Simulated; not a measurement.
Kinetic energies: the exact non-interacting value of the Kohn-Sham orbitals and orbital-free approximations, in hartree. Species: Al+ [Ne] 3s2; Au+ [Xe] 4f14 5d10; Bh [Rn] 5f14 6d5 7s2. Method: non-relativistic Kohn-Sham, exchange-only LDA, spin-polarised, spherical densities, point nucleus; computed with a radial shooting solver on a logarithmic mesh with Libxc functionals. Every spin shell is full or empty, so the densities are truly spherical. Functionals are evaluated on that one density, not self-consistently.

functional	Al+	Au+	Bh
exact	240.166	17852.3	36715.9
Thomas-Fermi	221.56	17023	35177
von Weizsacker	155.31	6343.8	11775
TF + vW/5	252.62	18291	37533
LC94	240.39	17853	36731
APBEK	240.72	17858	36736
revAPBEK	241.69	17882	36779
Perdew 92	238.85	17729	36488
Thakkar	240.06	17711	36404
LKT	319.55	20702	41953
Ernzerhof	240.53	17765	36551

Cost: 3 timed runs behind this took 0.14 to 0.32 s of wall time each, on one thread (processor not recorded).
